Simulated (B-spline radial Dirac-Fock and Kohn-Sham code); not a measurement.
## Magnetic form factor of the 4f shell of Es⁴⁴⁺

System: the Es⁴⁴⁺ ion in the configuration [Kr] 4d10 4f9.

Level of theory: configuration-average Dirac-Fock orbitals; a radial B-spline solver. ⟨j_K⟩ is the integral of the 4f radial density with the spherical Bessel function j_K(4πsr), s = sin θ/λ.

Hund's rules give S = 5/2, L = 5, J = 15/2 for 4f9, so g = 1.333, and the dipole approximation is F = ⟨j0⟩ + C₂⟨j2⟩ with C₂ = (2 − g)/g = 0.500.

| s (Å⁻¹) | ⟨j0⟩ | ⟨j2⟩ | ⟨j4⟩ | ⟨j6⟩ | F (dipole) |
| --- | --- | --- | --- | --- | --- |
| 0 | 1.0000 | 0.0000 | 0.0000 | 0.0000 | 1.0000 |
| 0.08 | 0.9957 | 0.0017 | 0.0000 | 0.0000 | 0.9966 |
| 0.1 | 0.9933 | 0.0027 | 0.0000 | 0.0000 | 0.9946 |
| 0.13 | 0.9887 | 0.0045 | 0.0000 | 0.0000 | 0.9909 |
| 0.16 | 0.9829 | 0.0068 | 0.0000 | 0.0000 | 0.9863 |
| 0.2 | 0.9734 | 0.0106 | 0.0000 | 0.0000 | 0.9787 |
| 0.24 | 0.9619 | 0.0151 | 0.0001 | 0.0000 | 0.9694 |
| 0.3 | 0.9410 | 0.0233 | 0.0002 | 0.0000 | 0.9527 |
| 0.37 | 0.9116 | 0.0347 | 0.0005 | 0.0000 | 0.9290 |
| 0.45 | 0.8720 | 0.0498 | 0.0010 | 0.0000 | 0.8969 |
| 0.56 | 0.8086 | 0.0733 | 0.0024 | 0.0001 | 0.8452 |
| 0.69 | 0.7236 | 0.1033 | 0.0051 | 0.0002 | 0.7753 |
| 0.85 | 0.6105 | 0.1405 | 0.0107 | 0.0005 | 0.6807 |
| 1.04 | 0.4744 | 0.1797 | 0.0207 | 0.0015 | 0.5642 |
| 1.29 | 0.3098 | 0.2158 | 0.0389 | 0.0043 | 0.4177 |
| 1.59 | 0.1537 | 0.2305 | 0.0649 | 0.0108 | 0.2689 |

Radial moments of the shell: ⟨r²⟩ = 0.09152, ⟨r⁴⟩ = 0.01345, ⟨r⁶⟩ = 0.002913 in powers of bohr.

Values without a named source are computed, but for edge energies of neutral atoms, which are taken from tables.
